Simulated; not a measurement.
Li2+, configuration 1s1. Method: non-relativistic Kohn-Sham, PBE, spin-polarised, spherical densities, point nucleus; open shells are filled with parallel spins first; computed with a radial shooting solver on a logarithmic mesh with Libxc functionals.

Radial electron density D(r) = 4 pi r^2 rho(r):

| r (bohr) | D(r) (e/bohr) |
|---|---|
| 0.01804 | 0.03190 |
| 0.01954 | 0.03710 |
| 0.021 | 0.04246 |
| 0.02275 | 0.04931 |
| 0.02445 | 0.05636 |
| 0.02649 | 0.06533 |
| 0.02846 | 0.07454 |
| 0.03083 | 0.08623 |
| 0.03314 | 0.09820 |
| 0.0359 | 0.1133 |
| 0.03858 | 0.1288 |
| 0.04179 | 0.1482 |
| 0.04491 | 0.1679 |
| 0.04865 | 0.1926 |
| 0.05228 | 0.2176 |
| 0.05664 | 0.2487 |
| 0.06086 | 0.2799 |
| 0.06593 | 0.3185 |
| 0.07085 | 0.3570 |
| 0.07676 | 0.4042 |
| 0.08249 | 0.4508 |
| 0.08864 | 0.5015 |
| 0.09603 | 0.5627 |
| 0.1032 | 0.6221 |
| 0.1118 | 0.6929 |
| 0.1201 | 0.7606 |
| 0.1301 | 0.8399 |
| 0.1399 | 0.9144 |
| 0.1515 | 0.9997 |
| 0.1628 | 1.078 |
| 0.1764 | 1.165 |
| 0.1895 | 1.242 |
| 0.2053 | 1.324 |
| 0.2207 | 1.394 |
| 0.239 | 1.463 |
| 0.2569 | 1.517 |
| 0.2783 | 1.564 |
| 0.2991 | 1.593 |
| 0.324 | 1.608 |
| 0.3482 | 1.605 |
| 0.3771 | 1.581 |
| 0.4053 | 1.542 |
| 0.4356 | 1.484 |
| 0.4718 | 1.401 |
| 0.5071 | 1.310 |
| 0.5493 | 1.194 |
| 0.5903 | 1.080 |
| 0.6395 | 0.9452 |
| 0.6872 | 0.8219 |
| 0.7444 | 0.6870 |
| 0.8 | 0.5713 |
| 0.8667 | 0.4527 |
| 0.9314 | 0.3576 |
| 1.009 | 0.2665 |
| 1.084 | 0.1983 |
| 1.175 | 0.1376 |
| 1.262 | 0.09552 |
| 1.367 | 0.06094 |
| 1.469 | 0.03898 |
| 1.592 | 0.02254 |
| 1.711 | 0.01310 |
| 1.853 | 0.006757 |
| 1.991 | 0.003515 |

D(r) has 1 maximum, at r = 0.332 bohr.

Cost: the run behind this took 0.03 s (wall time) on one thread of Arm Neoverse V2. The host was shared with other jobs.
